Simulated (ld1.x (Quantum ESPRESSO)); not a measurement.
# Plane-wave convergence, TM potential for neptunium

```
Element                 : Np (Z = 93)
Generator               : ld1.x (Quantum ESPRESSO) 7.5
Type                    : norm-conserving Troullier–Martins (Kleinman–Bylander form)
Functional              : Wu–Cohen
Relativity              : scalar-relativistic
Frozen core             : [Xe] 4f14 5d10
Valence charge          : 15
Reference configuration : 5f4 6s2 6p6 6d1 7s1.5 7p0.5
Partial waves           : 6p (bound): rc 2.10 bohr; 6d (bound): rc 3.35 bohr; 5f (bound): rc 1.60 bohr; 6s (bound): rc 1.52 bohr
Local potential         : the s channel
Core correction         : none
```

Occupied shells without a wave of their own: 7p, 7s. They enter only through the test configuration that unscreens the potential.

The pseudo-atom Hamiltonian at the reference potential is diagonalised in spherical Bessel functions j_l(qr) that vanish at 20 bohr, with q² up to the cutoff. All-electron valence levels (Ry): 6p -1.8179, 7p -0.1065, 6d -0.2103, 5f -0.3671, 6s -3.7287, 7s -0.3534.

Problem. How do the lowest levels (Ry) of each channel move with the cutoff, and are there ghosts?

Solution.

```json
{"cutoff (Ry)": "8", "p #1": "-1.7540", "p #2": "-0.1024", "p #3": "0.0322", "d #1": "-0.2044", "d #2": "0.0334", "f #1": "0.0787", "f #2": "0.1885", "s #1": "-3.0668", "s #2": "-0.2655", "s #3": "-0.0058", "Σ f·Δε (mRy)": "3638.8"}
{"cutoff (Ry)": "12", "p #1": "-1.7620", "p #2": "-0.1031", "p #3": "0.0320", "d #1": "-0.2102", "d #2": "0.0330", "f #1": "0.0786", "f #2": "0.1877", "s #1": "-3.4310", "s #2": "-0.3093", "s #3": "-0.0118", "Σ f·Δε (mRy)": "2790.2"}
{"cutoff (Ry)": "18", "p #1": "-1.8023", "p #2": "-0.1060", "p #3": "0.0311", "d #1": "-0.2103", "d #2": "0.0330", "f #1": "0.0785", "f #2": "0.1867", "s #1": "-3.6559", "s #2": "-0.3460", "s #3": "-0.0166", "Σ f·Δε (mRy)": "2041.7"}
{"cutoff (Ry)": "25", "p #1": "-1.8157", "p #2": "-0.1076", "p #3": "0.0306", "d #1": "-0.2103", "d #2": "0.0330", "f #1": "0.0785", "f #2": "0.1852", "s #1": "-3.6802", "s #2": "-0.3529", "s #3": "-0.0175", "Σ f·Δε (mRy)": "1901.4"}
{"cutoff (Ry)": "35", "p #1": "-1.8164", "p #2": "-0.1077", "p #3": "0.0306", "d #1": "-0.2103", "d #2": "0.0330", "f #1": "0.0781", "f #2": "0.1789", "s #1": "-3.6916", "s #2": "-0.3538", "s #3": "-0.0177", "Σ f·Δε (mRy)": "1871.7"}
{"cutoff (Ry)": "50", "p #1": "-1.8178", "p #2": "-0.1078", "p #3": "0.0306", "d #1": "-0.2103", "d #2": "0.0330", "f #1": "0.0031", "f #2": "0.0808", "s #1": "-3.7235", "s #2": "-0.3578", "s #3": "-0.0181", "Σ f·Δε (mRy)": "1493.1"}
{"cutoff (Ry)": "60", "p #1": "-1.8179", "p #2": "-0.1078", "p #3": "0.0306", "d #1": "-0.2103", "d #2": "0.0330", "f #1": "-0.1769", "f #2": "0.0794", "s #1": "-3.7267", "s #2": "-0.3584", "s #3": "-0.0182", "Σ f·Δε (mRy)": "765.2"}
{"cutoff (Ry)": "80", "p #1": "-1.8179", "p #2": "-0.1078", "p #3": "0.0306", "d #1": "-0.2103", "d #2": "0.0330", "f #1": "-0.3448", "f #2": "0.0792", "s #1": "-3.7272", "s #2": "-0.3585", "s #3": "-0.0182", "Σ f·Δε (mRy)": "92.4"}
{"cutoff (Ry)": "100", "p #1": "-1.8179", "p #2": "-0.1078", "p #3": "0.0306", "d #1": "-0.2103", "d #2": "0.0330", "f #1": "-0.3658", "f #2": "0.0791", "s #1": "-3.7284", "s #2": "-0.3587", "s #3": "-0.0183", "Σ f·Δε (mRy)": "5.7"}
{"cutoff (Ry)": "120", "p #1": "-1.8179", "p #2": "-0.1078", "p #3": "0.0306", "d #1": "-0.2103", "d #2": "0.0330", "f #1": "-0.3670", "f #2": "0.0791", "s #1": "-3.7286", "s #2": "-0.3587", "s #3": "-0.0183", "Σ f·Δε (mRy)": "0.5"}
{"cutoff (Ry)": "160", "p #1": "-1.8179", "p #2": "-0.1078", "p #3": "0.0306", "d #1": "-0.2103", "d #2": "0.0330", "f #1": "-0.3670", "f #2": "0.0791", "s #1": "-3.7287", "s #2": "-0.3587", "s #3": "-0.0183", "Σ f·Δε (mRy)": "0.2"}
{"cutoff (Ry)": "400", "p #1": "-1.8179", "p #2": "-0.1078", "p #3": "0.0306", "d #1": "-0.2103", "d #2": "0.0330", "f #1": "-0.3671", "f #2": "0.0791", "s #1": "-3.7287", "s #2": "-0.3587", "s #3": "-0.0183", "Σ f·Δε (mRy)": "0.0"}
```

Result: no extra level below or beside the all-electron valence levels (p, d, f, s tested); 10 mRy is reached at 100 Ry and 1 mRy at 120 Ry.

Timing: the run behind this needed 2.1 s on one thread (processor not recorded).
